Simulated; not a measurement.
Reactions of C₂H₉NOSi (`COC(N)[SiH3]`).

Computed with an electronic-structure code on PBE0-D4/def2-TZVP structures; ΔE is electronic, products minus reactants. CCSD(T)/CBS adds triple-zeta CCSD(T) − MP2 to the extrapolated MP2 energy (def2 sets, frozen cores). This one scheme is used for every species. For As outer-core shells are correlated without core-valence functions, which leaves a few kJ/mol of doubt a bond. Scalar relativity is left out up to krypton. Each species was taken in one conformer, which may not be the lowest.

| reaction | CCSD/CBS(def2) (eV) | CCSD(T)/CBS(def2) (eV) |
| --- | --- | --- |
| `COC(N)[SiH3]` + NH₃ → `COC(N)N` + SiH₄ | 0.05 | 0.07 |
| `COC(N)[SiH3]` + `OC[SiH2]S` → `[SiH3]OC[SiH2]S` + `COCN` | -1.24 | -1.22 |
| `COC(N)[SiH3]` + `[AsH3]` → `NC([SiH3])[AsH2]` + CH₃OH | -0.34 | -0.35 |
| `COC(N)[SiH3]` + `[SiH3]P` → `[SiH3]P[SiH3]` + `COCN` | -0.60 | -0.61 |
| `COC(N)[SiH3]` + `BN[SiH2]C` → `BN([SiH3])[SiH2]C` + `COCN` | -0.77 | -0.76 |
| `COC(N)[SiH3]` + H₂ → `NC[SiH3]` + CH₃OH | -0.86 | -0.79 |
| `COC(N)[SiH3]` + `C1[SiH2][AsH]1` → `[SiH3][As]1C[SiH2]1` + `COCN` | -0.73 | -0.74 |
| `COC(N)[SiH3]` + `O[SiH2][SiH3]` → `[SiH3]O[SiH2][SiH3]` + `COCN` | -1.45 | -1.40 |
| `COC(N)[SiH3]` + `S[SiH]1CO1` → `[SiH3]S[SiH]1CO1` + `COCN` | -0.95 | -0.95 |

Largest T1 diagnostic: 0.013, for `S[SiH]1CO1`.

Wall-clock times of runs on species here: PBE0-D4/def2-TZVP vibrational analysis (17 runs), 0.15 s to 4.9 min each. They ran on 2 to 4 threads of AMD EPYC 7R13 or Arm Neoverse V2 (where recorded), plus one NVIDIA H100 GPU for one of the runs. Some shared hosts and GPUs; development build.
